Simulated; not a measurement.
Final energies of silole in kcal/mol relative to the state "singlet", each level at its own relaxed geometry (unnamed code in def2-TZVP; open shells unrestricted; singlets unrestricted at PBE, unrestricted at r2SCAN, unrestricted at B3LYP (VWN5), unrestricted at PBE0). Multiplicity 5 is not shown (unconverged, doubtful, dissociated or too high). A few starts can't show that the lowest structure is among them.

The multiplicity alone is fixed; the levels may sit in different spatial states of the open shells.

The structure taken as zero, at PBE0/def2-TZVP:

```xyz
11

C     -1.0114     0.7990    -0.3608
C      0.2277     1.3055    -0.2653
Si     1.3365    -0.0993     0.2537
C     -0.0734    -1.3169     0.2947
C     -1.1762    -0.6364    -0.0543
H     -1.8794     1.3875    -0.6479
H      0.4480     2.3451    -0.4699
H      1.9934     0.1071     1.5737
H      2.3923    -0.4331    -0.7416
H     -0.0936    -2.3713     0.5372
H     -2.1636    -1.0870    -0.1195
```
Charge 0, spin multiplicity 1.

```
state             ends at PBE0 as   PBE  r2SCAN  B3LYP (VWN5)  PBE0
-------  ------------------------  ----  ------  ------------  ----
triplet  bonds of the start (C2v)  47.0    41.9          46.6     ?
singlet  bonds of the start (C2v)   0.0     0.0           0.0   0.0
```

**Question.** Estimate the withheld PBE0 energies.

**Answer.** 
- triplet, PBE0: 45.1
